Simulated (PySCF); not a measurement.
Isomers of C7H9ClO2.

All values: PBE0/pcSseg-1 (PySCF) at GFN2-xTB geometries, gas phase, one conformer each.

Task: Rank by the lowest Hirshfeld charge on any atom, lowest value first.
A. `[CH2:1]=[CH:2][C@@:3]1([C:4](=[O:5])[Cl:6])[CH2:7][C@@H:8]1[O:9][CH3:10]` with C1–C2–C3–C4 -177°, C2–C3–C4–O5 -13°, C7–C8–O9–C10 -154°
B. `[CH2:1]=[CH:2]/[C:3]([CH3:4])=[C:5](\[O:6][CH3:7])[C:8](=[O:9])[Cl:10]` with C1–C2–C3–C4 -4°, C3–C5–O6–C7 -116°, C3–C5–C8–O9 24°
C. `[CH2:1]=[CH:2][C@@:3]1([O:4][CH3:5])[CH2:6][C@@H:7]1[C:8](=[O:9])[Cl:10]` with C1–C2–C3–O4 -20°, C2–C3–O4–C5 -70°, C6–C7–C8–O9 163°

Result: C (-0.215 e), A (-0.205 e), B (-0.190 e).

Task: Rank by HOMO energy, highest first.
A. `[CH2:1]=[CH:2][C@@:3]1([C:4](=[O:5])[Cl:6])[CH2:7][C@@H:8]1[O:9][CH3:10]` with C1–C2–C3–C4 -177°, C2–C3–C4–O5 -13°, C7–C8–O9–C10 -154°
B. `[CH2:1]=[CH:2][C@@H:3]1[CH2:4][C@@:5]1([O:6][CH3:7])[C:8](=[O:9])[Cl:10]` with C1–C2–C3–C4 -148°, C4–C5–O6–C7 70°, C4–C5–C8–O9 21°
C. `[CH2:1]=[CH:2]/[C:3]([CH3:4])=[C:5](\[O:6][CH3:7])[C:8](=[O:9])[Cl:10]` with C1–C2–C3–C4 -4°, C3–C5–O6–C7 -116°, C3–C5–C8–O9 24°

Result: C (-7.12 eV), A (-7.27 eV), B (-7.44 eV).

All values together:

| SMILES | μ (D) | HOMO (eV) | LUMO (eV) | lowest IAO charge (e) | highest IAO charge (e) | lowest Hirshfeld charge (e) | highest Hirshfeld charge (e) |
| --- | --- | --- | --- | --- | --- | --- | --- |
| C=C/C(C)=C(\OC)C(=O)Cl | 3.54 | -7.12 | -2.45 | -0.436 (C) | +0.325 (C) | -0.190 (O) | +0.161 (C) |
| C=C[C@@H]1C[C@@]1(OC)C(=O)Cl | 3.21 | -7.44 | -1.25 | -0.377 (O) | +0.337 (C) | -0.206 (O) | +0.168 (C) |
| C=C[C@@]1(OC)C[C@@H]1C(=O)Cl | 3.41 | -7.54 | -1.21 | -0.367 (O) | +0.358 (C) | -0.215 (O) | +0.175 (C) |
| C=C[C@@]1(C(=O)Cl)C[C@@H]1OC | 3.34 | -7.27 | -1.01 | -0.372 (O) | +0.355 (C) | -0.205 (O) | +0.175 (C) |

Conformers: `[CH2:1]=[CH:2]/[C:3]([CH3:4])=[C:5](\[O:6][CH3:7])[C:8](=[O:9])[Cl:10]` with C1–C2–C3–C4 -4°, C3–C5–O6–C7 -116°, C3–C5–C8–O9 24°; `[CH2:1]=[CH:2][C@@H:3]1[CH2:4][C@@:5]1([O:6][CH3:7])[C:8](=[O:9])[Cl:10]` with C1–C2–C3–C4 -148°, C4–C5–O6–C7 70°, C4–C5–C8–O9 21°; `[CH2:1]=[CH:2][C@@:3]1([O:4][CH3:5])[CH2:6][C@@H:7]1[C:8](=[O:9])[Cl:10]` with C1–C2–C3–O4 -20°, C2–C3–O4–C5 -70°, C6–C7–C8–O9 163°; `[CH2:1]=[CH:2][C@@:3]1([C:4](=[O:5])[Cl:6])[CH2:7][C@@H:8]1[O:9][CH3:10]` with C1–C2–C3–C4 -177°, C2–C3–C4–O5 -13°, C7–C8–O9–C10 -154°.

Run times: 4 timed runs behind this (PBE0/pcSseg-1 NMR shielding; inputs of 19 atoms) took 51 s to 2.3 min of wall time each, on one thread of Arm Neoverse N1 (where recorded). Some hosts were shared with other jobs, which can slow a run.
